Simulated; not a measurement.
Consider the redistribution: `OC(F)[SiH2]S` + `[CH3][SnH]([NH2])[OH]` → `C[SiH2]C(O)F` + `[NH2][SnH]([OH])[SH]`.

Calculated with an electronic-structure code (gas phase, PBE0-D4/def2-TZVP geometries, no zero-point term in ΔE). CBS: MP2 limit from def2 TZ/QZ plus the TZ coupled-cluster correction, frozen cores. Functionals use def2-TZVPP. B3LYP here is the variant with VWN-RPA as its local correlation; programs differ in this. Elements past krypton have def2 core potentials. For Sn outer-core shells are correlated without core-valence functions, which leaves a few kJ/mol of doubt a bond. Each species was taken in one conformer, which may not be the lowest.

(1) Is it downhill or uphill in electronic energy at CCSD(T)/CBS, and by how much? (Best estimate.)

(2) What do these levels give: r2SCAN-D4, PBE0-D4, B3LYP-D4, ωB97X-V, r2SCAN, PBE0, B3LYP, CCSD/def2-TZVPP, CCSD(T)/def2-TZVPP, SCS-MP2/def2-QZVPP, HF/CBS(def2), MP2/CBS(def2)? (Estimate.)

Largest T1 diagnostic among the species: 0.013.

## Answers

(1) The calculation gave: Downhill: ΔE = -0.14 eV.

(2) The calculation gave: r2SCAN-D4 -0.16, PBE0-D4 -0.15, B3LYP-D4 -0.18, ωB97X-V -0.15, r2SCAN -0.16, PBE0 -0.15, B3LYP -0.20, CCSD/def2-TZVPP -0.14, CCSD(T)/def2-TZVPP -0.12, SCS-MP2/def2-QZVPP -0.14, HF/CBS(def2) -0.30, MP2/CBS(def2) -0.12 eV.

In def2-TZVPP, CCSD(T) changes the Hartree–Fock value by +0.17 eV (the triples alone add +0.02 eV) and MP2 changes it by +0.19 eV.

Wall-clock times of runs on species here (9 to 12 atoms): PBE0-D4/def2-TZVPP single point (4 runs), 2 to 3 s each; r2SCAN-D4/def2-TZVPP single point (4 runs), 3.3 to 4.9 s each; PBE0-D4/def2-TZVP relaxation (4 runs), 25 s to 2.1 min each; CCSD(T)/def2-TZVPP single point (4 runs), 1.9 to 3.7 min each. They ran on 4 threads of Arm Neoverse V1 or Arm Neoverse V2. The hosts were shared, and the program was a development build.
